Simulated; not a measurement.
All-electron atom: Bh IV in [Rn] 5f14 6d4.

Calculated with a radial shooting solver on a logarithmic mesh with Libxc functionals: Dirac Kohn-Sham, LDA (Slater exchange, VWN5 correlation), spin-unpolarised, spherical densities, finite nucleus; open shells are shared between the two j in proportion to 2j + 1; Fermi nuclear charge, rms radius 5.97 fm (estimated from 0.836 A^(1/3) + 0.57 fm).

Energy parts (hartree):
total: -41770.6542
kinetic: 56805.4216
electron-nucleus: -112987.7754
Hartree: 15031.3543
exchange-correlation: -619.6547

Orbitals (lengths in bohr, moments of r in powers of bohr; <r^-3> diverges for s and p1/2; r(max) is where P^2 peaks):
orbital  occ.  eigenvalue (hartree)      <r^2>    r(max)  <r^-3>       <r^4>
1s1/2       2             -6216.384  0.0001654  0.005951       -   8.355e-08
2s1/2       2             -1236.245   0.002369   0.03782       -  0.00001035
2p1/2       2             -1202.052   0.001556   0.02539       -   5.535e-06
2p3/2       4             -894.0392   0.002705   0.03653   62060  0.00001446
3s1/2       2             -327.4185    0.01553    0.1081       -   0.0003701
3p1/2       2             -310.9127    0.01365   0.09878       -   0.0003019
3p3/2       4             -237.2362    0.01963    0.1205   16490   0.0006038
3d3/2       4             -211.2112    0.01444   0.09140    2979   0.0003670
3d5/2       6             -197.9001    0.01597   0.09685    2063   0.0004403
4s1/2       2             -91.54400    0.07015    0.2394       -    0.007041
4p1/2       2             -83.60671    0.06841    0.2338       -    0.006854
4p3/2       4             -63.00331    0.09308    0.2741    4718     0.01253
4d3/2       4             -50.53914    0.08914    0.2602   827.1     0.01210
4d5/2       6             -47.05433    0.09634    0.2709   553.1     0.01406
4f5/2       6             -30.63529    0.08411    0.2228   148.0     0.01205
4f7/2       8             -29.63042    0.08732    0.2274   135.2     0.01292
5s1/2       2             -23.24771     0.2766    0.4802       -      0.1065
5p1/2       2             -19.79805     0.2897    0.4863       -      0.1186
5p3/2       4             -14.10102     0.3936    0.5641    1295      0.2193
5d3/2       4              -9.05952     0.4567    0.5882   200.6      0.3090
5d5/2       6              -8.23474     0.4963    0.6113   131.0      0.3656
5f5/2       6              -2.45753     0.7932    0.6808   23.17       1.128
5f7/2       8              -2.30663     0.8374    0.6950   20.64       1.268
6s1/2       2              -4.62268      1.240    0.9777       -       2.178
6p1/2       2              -3.47948      1.463     1.039       -       3.113
6p3/2       4              -2.44633      2.156     1.243   218.8       6.819
6d3/2     1.6              -1.19392      3.876     1.555   19.90       23.80
6d5/2     2.4              -1.11463      4.313     1.642   12.41       29.37
7s1/2       0              -1.15699      6.777     2.256       -       64.78
7p1/2       0              -0.89134      8.876     2.565       -       112.2
7p3/2       0              -0.73477      12.16     3.050   36.10       208.0

The highest occupied level is 6d5/2 at -30.331 eV. The configuration is held as typed, so some empty levels lie below it. For comparison, the ionisation energy in NIST's Atomic Spectra Database is 37.3 eV (semi-empirical). In exact Kohn-Sham theory the highest level is minus the ionisation energy, but local and semilocal functionals leave it too shallow, through self-interaction and a potential that decays too fast; potentials with the right tail come closer.

Beside tabulated values, note that spin-unpolarised runs miss the spin-polarisation part of the exchange energy of open shells.

Time and hardware: the calculation behind this took 0.21 s (wall time) on one thread (processor not recorded).
